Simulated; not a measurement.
System: LiCl (charge 0, singlet). SMILES: [Cl-].[Li+]
Coordinates optimised at B3LYP-D3(BJ)/def2-TZVP:
```xyz
2

Li     0.0000     0.0000    -1.7144
Cl     0.0000     0.0000     0.3025
```
Charge 0, spin multiplicity 1.

### Question
Give the harmonic wavenumbers at B3LYP-D3(BJ)/def2-TZVP (finite differences of forces, unscaled).

### Answer
650 cm⁻¹. Zero-point energy 0.9 kcal/mol.

### Question
From these and the geometry, give the ideal-gas thermochemistry at 298.15 K and 1 atm (rigid rotor, harmonic oscillator).

### Answer
Point group C∞v, rotational symmetry number 1. Rotational constants 21.41, 21.41 GHz. S(trans) 37.16, S(rot) 13.26, S(vib) 0.37, S(elec, spin only) 0.00, S 50.8 cal/(mol K). H(298) - H(0) 2.16 kcal/mol; G - E(el) -12.1 kcal/mol.
